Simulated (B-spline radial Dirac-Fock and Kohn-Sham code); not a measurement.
# Electron momentum distribution of Fr⁶⁵⁺: Compton profiles

System: Fr⁶⁵⁺, [Ar] 3d4.

The run's input, task.json:

```json
{"items": [{
  "Z": 87,
  "q": 65,
  "cfg": [[1, 0, 2], [2, 0, 2], [2, 1, 6], [3, 0, 2], [3, 1, 6], [3, 2, 4]],
  "A": 223,
  "rrms": 5.6951,
  "do": ["scatter"],
  "s": [0.0, 0.05, 0.1, 0.15, 0.2, 0.25, 0.3, 0.35, 0.4, 0.45, 0.5, 0.6, 0.7, 0.8, 0.9, 1.0, 1.1, 1.2, 1.4, 1.6, 1.8, 2.0, 2.5, 3.0, 3.5, 4.0, 5.0, 6.0],
  "pz": [0, 0.1, 0.14, 0.2, 0.28, 0.4, 0.57, 0.81, 1.1, 1.6, 2.3, 3.3, 4.6, 6.6, 9.3, 13.0, 19.0, 27.0, 38.0, 53.0, 76.0],
  "hv_scatter": [2000, 8047.8, 17479.3, 20000, 30000, 50000, 100000, 200000]
}]}
```

Command: `python xray_run.py task.json out`

Calculated with a radial B-spline solver, using the impulse approximation on configuration-average Dirac-Fock orbitals. pz is in atomic units of momentum; subshell profiles are per electron, for a selection of subshells; open shells are spread over both j values by their weights.

```csv
pz,J total,J 2p1/2,J 2p3/2,J 3d3/2,J 3d5/2
0,0.6017,0.0139,0.0161,0.0242,0.0249
0.81,0.6002,0.0139,0.0161,0.0242,0.0249
1.1,0.5990,0.0139,0.0161,0.0242,0.0249
1.6,0.5960,0.0139,0.0161,0.0242,0.0249
2.3,0.5898,0.0139,0.0161,0.0242,0.0249
3.3,0.5773,0.0139,0.0161,0.0242,0.0249
4.6,0.5546,0.0139,0.0160,0.0242,0.0248
6.6,0.5069,0.0138,0.0160,0.0240,0.0246
9.3,0.4269,0.0137,0.0157,0.0232,0.0237
13,0.3157,0.0132,0.0150,0.0201,0.0204
19,0.1891,0.0118,0.0127,0.0124,0.0121
27,0.1060,0.00887,0.00865,0.00460,0.00426
38,0.05266,0.00506,0.00418,0.000982,0.000843
53,0.02294,0.00206,0.00135,0.000134,0.000104
76,0.008553,0.000534,0.000253,1.08e-05,7.13e-06
```

J(0) = 0.6017. The 3p3/2 subshell gives the largest part, 25 %.

Mean momentum ⟨p⟩ by subshell (a.u.): 1s1/2 100, 2s1/2 36.0, 2p1/2 46.9, 2p3/2 39.0, 3s1/2 19.1, 3p1/2 22.6, 3p3/2 20.3, 3d3/2 24.3, 3d5/2 23.5.
